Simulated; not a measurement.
Reactions of GeH6OSSi (`O[SiH2][S][GeH3]`).

Isolated molecules relaxed with PBE0-D4/def2-TZVP; ΔE leaves out vibrations. CCSD(T)/CBS is the MP2 limit (def2-TZVPP, def2-QZVPP) plus CCSD(T) − MP2 in def2-TZVPP, frozen cores. This one scheme is used for every species. Functionals use def2-TZVPP. Open shells (•) are unrestricted, without spin–orbit coupling. For Ge outer-core shells are correlated without core-valence functions, which leaves a few kJ/mol of doubt a bond. Scalar relativity is left out up to krypton. Each species was taken in one conformer, which may not be the lowest.

| reaction | CCSD(T)/CBS(def2) (eV) |
| --- | --- |
| `O[SiH2][S][GeH3]` → `[S][GeH3]`• + `O[SiH2]`• | ? |
| `O[SiH2][S][GeH3]` + `N[Si](O)(O)O` → `O[SiH2]N[Si](O)(O)O` + `[SH][GeH3]` | -0.08 |
| `O[SiH2][S][GeH3]` + `F[SiH]1CN1` → `F[SiH]1C[N]1[GeH3]` + `O[SiH2]S` | 0.23 |
| `O[SiH2][S][GeH3]` + `CN[SiH3]` → `CN([SiH3])[SiH2]O` + `[SH][GeH3]` | -0.01 |
| `O[SiH2][S][GeH3]` + `OC#C[SiH3]` → `[SiH3]C#C[O][GeH3]` + `O[SiH2]S` | 0.06 |

Question: Fill in the missing values. (Estimate.)

Answer: The calculation gave: `O[SiH2][S][GeH3]` → `[S][GeH3]`• + `O[SiH2]`•: +4.21 eV.

Largest T1 diagnostic: 0.015, for `O[SiH2]`•.

Wall times of runs on species here: PBE0-D4/def2-TZVP vibrational analysis (8 runs), 33 s to 2.8 min each. They ran on 2 to 4 threads of various AMD EPYC and Arm Neoverse processors (where recorded). Some shared hosts; development build.
